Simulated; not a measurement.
One change: `[ZnH][C]1=C[SiH2]1` becomes `NC1=C[SiH2]1`.

PBE0-D4/def2-TZVP geometries, multiplicity 1. Each molecule was computed in one conformer, which needn't be the lowest.

Scalar relativity is left out up to krypton.

| property | `[ZnH][C]1=C[SiH2]1` |
| --- | --- |
| size of the dipole moment (B3LYP/def2-TZVPP) / D | 0.41 |
| size of the dipole moment (PBE/def2-TZVPP) / D | 0.52 |
| HOMO energy (B3LYP/def2-TZVPP) / eV | -6.32 |
| HOMO–LUMO gap (PBE0/def2-TZVPP) / eV | 5.30 |
| HOMO energy (PBE0/def2-TZVPP) / eV | -6.51 |
| LUMO energy (PBE0/def2-TZVPP) / eV | -1.21 |

(1) Give the same properties after the change, and the shifts. (Best estimate.)

## Answers

(1) Computed: 
| property | `NC1=C[SiH2]1` | shift |
| --- | --- | --- |
| size of the dipole moment (B3LYP/def2-TZVPP) / D | 2.05 | 1.64 |
| size of the dipole moment (PBE/def2-TZVPP) / D | 2.25 | 1.73 |
| HOMO energy (B3LYP/def2-TZVPP) / eV | -6.18 | 0.14 |
| HOMO–LUMO gap (PBE0/def2-TZVPP) / eV | 6.67 | 1.37 |
| HOMO energy (PBE0/def2-TZVPP) / eV | -6.42 | 0.09 |
| LUMO energy (PBE0/def2-TZVPP) / eV | 0.25 | 1.46 |

With PBE0 the HOMO rises by 0.09 eV and the LUMO rises by 1.46 eV, so the gap widens by about 1.37 eV. PBE moves the HOMO by 0.22 eV and ωB97M-V by 0.00 eV. Dipoles are sizes alone; their direction can turn.

B3LYP here is the variant with VWN-RPA as its local correlation; programs differ in this.

Positive LUMOs are unbound, so they and the gaps depend on the basis.

Wall-clock times of runs on species here (8 to 9 atoms): PBE0-D4/def2-TZVPP single point (2 runs), 2.9 to 3 s each on 2 to 4 threads; B97M-V/def2-TZVPP single point, 9.5 s on 2 threads; PBE0-D4/def2-TZVP relaxation (2 runs), 26 s each on 2 to 4 threads; PBE0-D4/def2-TZVP vibrational analysis, 2 min on 2 threads. The processor was Arm Neoverse V1. The hosts were shared with other jobs. The program was a development build.
